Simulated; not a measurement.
Reaction (ligand exchange at the Si–C bond): `C[SiH]1CO1` + H–F → `F[SiH]1CO1` + CH₄

Gas-phase electronic energies from the program, PBE0-D4/def2-TZVP geometries. CCSD(T)/CBS adds triple-zeta CCSD(T) − MP2 to the extrapolated MP2 energy (def2 sets, frozen cores). This one scheme is used for every species.

| species | CCSD(T)/CBS(def2) energy (Eh) |
| --- | --- |
| `C[SiH]1CO1` | -443.95856 |
| H–F | -100.39570 |
| `F[SiH]1CO1` | -503.94479 |
| CH₄ | -40.46206 |

(1) Work out ΔE.

Largest T1 diagnostic among the species: 0.013.

Answers

(1) ΔE = (-503.94479) + (-40.46206) − (-443.95856) − (-100.39570) = -0.05259 Eh = -1.43 eV.

In def2-TZVPP, CCSD(T) changes the Hartree–Fock value by +0.22 eV (the triples alone add +0.03 eV) and MP2 changes it by +0.23 eV. The D4 term adds +0.06 eV with B3LYP and +0.03 eV with PBE0; it sums over pairs of atoms, weighted by their polarisabilities, and B3LYP, whose exchange is more repulsive, gets the larger term. Leaving LDA and LC-ωPBE aside and taking each functional with its dispersion term where it has one, the values, not all of them listed here, spread over 0.23 eV, from B97M-V to revPBE-D4. LDA lies +0.05 eV from PBE without D4.

B3LYP here is the variant with VWN-RPA as its local correlation; programs differ in this.

Wall-clock times of runs on species here (2 to 10 atoms): revPBE-D4/def2-TZVPP single point (4 runs), 0.15 to 2.2 s each; PBE0-D4/def2-TZVP vibrational analysis (4 runs), 1.2 s to 2.3 min each. They ran on 2 threads of Arm Neoverse V2 (where recorded). Some hosts were shared with other jobs. The program was a development build.
